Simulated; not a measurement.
`C=C(O)BF` + `FCS` → `C=C(O)SCF` + `BF`  (substitution at a C–B bond)

Calculated with an electronic-structure code (gas phase, PBE0-D4/def2-TZVP geometries, no zero-point term in ΔE). CCSD(T)/CBS is the MP2 limit (def2-TZVPP, def2-QZVPP) plus CCSD(T) − MP2 in def2-TZVPP, frozen cores. This one scheme is used for every species. DFT in def2-TZVPP. B3LYP here is the variant with VWN-RPA as its local correlation; programs differ in this. Each species was taken in one conformer, which may not be the lowest.

```json
{"level": "PBE-D4", "ΔE (kcal/mol)": "11.4", "difference from CCSD(T)/CBS": "-0.6"}
{"level": "r2SCAN-D4", "ΔE (kcal/mol)": "11.9", "difference from CCSD(T)/CBS": "-0.1"}
{"level": "PBE0-D4", "ΔE (kcal/mol)": "12.1", "difference from CCSD(T)/CBS": "0.1"}
{"level": "B3LYP-D4", "ΔE (kcal/mol)": "12.0", "difference from CCSD(T)/CBS": "0.0"}
{"level": "ωB97X-V", "ΔE (kcal/mol)": "11.7", "difference from CCSD(T)/CBS": "-0.3"}
{"level": "ωB97M-V", "ΔE (kcal/mol)": "12.0", "difference from CCSD(T)/CBS": "0.0"}
{"level": "B2PLYP", "ΔE (kcal/mol)": "12.6", "difference from CCSD(T)/CBS": "0.6"}
{"level": "PBE", "ΔE (kcal/mol)": "12.5", "difference from CCSD(T)/CBS": "0.5"}
{"level": "r2SCAN", "ΔE (kcal/mol)": "12.1", "difference from CCSD(T)/CBS": "0.1"}
{"level": "PBE0", "ΔE (kcal/mol)": "13.0", "difference from CCSD(T)/CBS": "1.0"}
{"level": "B3LYP", "ΔE (kcal/mol)": "13.7", "difference from CCSD(T)/CBS": "1.7"}
{"level": "HF/def2-TZVPP", "ΔE (kcal/mol)": "15.4", "difference from CCSD(T)/CBS": "3.4"}
{"level": "MP2/def2-TZVPP", "ΔE (kcal/mol)": "10.7", "difference from CCSD(T)/CBS": "-1.3"}
{"level": "SCS-MP2/def2-TZVPP", "ΔE (kcal/mol)": "11.4", "difference from CCSD(T)/CBS": "-0.6"}
{"level": "CCSD/def2-TZVPP", "ΔE (kcal/mol)": "13.2", "difference from CCSD(T)/CBS": "1.2"}
{"level": "CCSD(T)/def2-TZVPP", "ΔE (kcal/mol)": "12.3", "difference from CCSD(T)/CBS": "0.3"}
{"level": "HF/def2-QZVPP", "ΔE (kcal/mol)": "15.5", "difference from CCSD(T)/CBS": "3.5"}
{"level": "MP2/def2-QZVPP", "ΔE (kcal/mol)": "10.6", "difference from CCSD(T)/CBS": "-1.4"}
{"level": "SCS-MP2/def2-QZVPP", "ΔE (kcal/mol)": "11.3", "difference from CCSD(T)/CBS": "-0.7"}
{"level": "HF/CBS(def2)", "ΔE (kcal/mol)": "15.5", "difference from CCSD(T)/CBS": "3.5"}
{"level": "MP2/CBS(def2)", "ΔE (kcal/mol)": "10.4", "difference from CCSD(T)/CBS": "-1.6"}
{"level": "CCSD/CBS(def2)", "ΔE (kcal/mol)": "12.9", "difference from CCSD(T)/CBS": "0.9"}
{"level": "CCSD(T)/CBS", "ΔE (kcal/mol)": "12.0", "difference from CCSD(T)/CBS": "0"}
```

Largest T1 diagnostic among the species: 0.013.

In def2-TZVPP, CCSD(T) changes the Hartree–Fock value by −3.1 kcal/mol (the triples alone add −0.9 kcal/mol) and MP2 changes it by −4.7 kcal/mol. The D4 term adds −1.7 kcal/mol with B3LYP and −0.9 kcal/mol with PBE0; it sums over pairs of atoms, weighted by their polarisabilities, and B3LYP, whose exchange is more repulsive, gets the larger term.

CCSD(T)/CBS has its own doubt, a few kJ/mol and more with outer-core shells, so smaller differences from it don't rank the levels.

Wall-clock times of runs on species here (4 to 11 atoms): PBE-D4/def2-TZVPP single point (4 runs), 0.4 to 2.4 s each; B3LYP-D4/def2-TZVPP single point (4 runs), 0.45 to 3.9 s each; wB97X-V/def2-TZVPP single point (4 runs), 0.95 to 7.5 s each; wB97M-V/def2-TZVPP single point (4 runs), 1.1 to 11 s each; MP2/def2-QZVPP single point (3 runs), 7 to 22 s each; CCSD(T)/def2-TZVPP single point (4 runs), 0.8 s to 2.3 min each. They ran on 2 to 4 threads of various Arm Neoverse and Intel Xeon processors (where recorded). Some hosts were shared, and the program was a development build.
